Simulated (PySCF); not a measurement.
Bonds: W1-N2 2.174 Å, W1-C5 1.992 Å, W1-C7 2.060 Å, W1-C9 2.060 Å, W1-C11 2.060 Å, W1-C13 2.060 Å, N2-C3 1.188 Å, C3-O4 1.198 Å, C5-O6 1.164 Å, C7-O8 1.151 Å, C9-O10 1.151 Å, C11-O12 1.151 Å, C13-O14 1.151 Å.

Total charge -1.

Geometry: PBE0-D3(BJ)/def2-SVP; GIAO absolute shieldings from PySCF 2.14, gas phase, scalar relativity only through the core potential, averaged over equivalent atoms.

At PBE0/pcSseg-1 (def2-TZVP on W) (261 basis functions, 2.8 min wall time on 1 thread of an Intel Xeon Platinum 8259CL, shared host):
```tsv
atoms	σ (ppm)
N2	235.8
C5	-32.2
C7/C9/C11/C13	-29.0
C3	49.0
O8/O10/O12/O14	-58.9
O6	-51.8
O4	228.8
```

Predict the values at B3LYP/pcSseg-1 (def2-TZVP on W) on the same geometry.

## Answers


```
         atoms  σ at B3LYP/pcSseg-1 (def2-TZVP on W)  change
            N2                                 232.7    -3.1
            C5                                 -38.3    -6.1
 C7/C9/C11/C13                                 -33.7    -4.7
            C3                                  45.0    -4.0
O8/O10/O12/O14                                 -60.0    -1.1
            O6                                 -55.5    -3.7
            O4                                 227.5    -1.3
```

The largest change is at C5 (carbon bonded to O, W). Cost: 261 basis functions, 99 s wall time on 1 thread of an Intel Xeon Platinum 8259CL, shared host. The order of the carbon signals is the same at both levels.

W is described by an effective core potential, so it has no shielding of its own here; spin–orbit effects on the atoms bonded to it, which can be large, are absent, and the values of these neighbours are rough.
